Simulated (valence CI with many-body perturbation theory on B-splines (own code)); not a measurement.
Which ion has this spectrum?

A relativistic CI+MBPT calculation for an atom or ion with 73 electrons gives these levels (cm⁻¹):

| J | Parity | E | g |
| --- | --- | --- | --- |
| 5/2 | even | 0 | 1.23 |
| 5/2 | even | 400904 | 1.32 |
| 7/2 | even | 433176 | 1.18 |
| 3/2 | even | 438030 | 1.11 |
| 11/2 | even | 441570 | 1.09 |
| 9/2 | even | 454789 | 1.13 |
| 5/2 | even | 465149 | 1.12 |
| 7/2 | even | 476412 | 1.06 |
| 1/2 | even | 478211 | 1.70 |
| 3/2 | even | 529644 | 0.81 |
| 5/2 | even | 830080 | 1.35 |
| 7/2 | even | 856998 | 1.21 |
| 11/2 | even | 862343 | 1.10 |
| 9/2 | even | 865812 | 1.15 |

The energies are calculated, and their last digits are not significant.

Question: Which is it?
A. Og45+
B. Ts44+
C. Mc42+
D. Lv43+

Answer: A. Og45+, ground level (5d3/2^4 5d5/2) J=5/2.

The calculation behind this took 4.6 min of wall time on one thread of Arm Neoverse V1. The host was shared with other jobs, which can slow a run.
